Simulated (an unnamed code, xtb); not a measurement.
One start relaxed at several levels (xtb for GFN2-xTB, else the unnamed code in def2-TZVP with def2 ECPs; the unnamed code runs restricted): GeI4 (intended: SMILES [I][Ge]([I])([I])[I]), every atom displaced at random, sigma 0.10 A.

```xyz
5

I     -2.4066    -0.8393     0.5782
Ge     0.0653     0.0415    -0.0004
I      1.6350    -1.8778     0.7714
I      0.7141     2.1669     1.2986
I     -0.0080     0.5086    -2.6477
```
Charge 0, spin multiplicity 1.

Bonds are judged by distance (1.2 times the sum of covalent radii, 1.32 for bridging hydrogen, 1.5 where pieces are held stiffly; atoms across a flat four-ring of two O, N, S or halogen bridges, and doubly bridged s-block atoms, are not joined).

| level | first stationary point | lowering from it (kcal/mol) | final structure | point group | Ge–I bonds (Å) | lowest mode (cm⁻¹) | rough cost (core-s, shared machine) |
|---|---|---|---|---|---|---|---|
| GFN2-xTB | minimum | 0.0 | same bonds | Td | 2.560 to 2.561 | 52 | - |
| PBE | minimum | 0.0 | same bonds | Td | 2.535 | 49 | 400 |
| PBE0 | minimum | 0.0 | same bonds | Td | 2.506 | 52 | 800 |
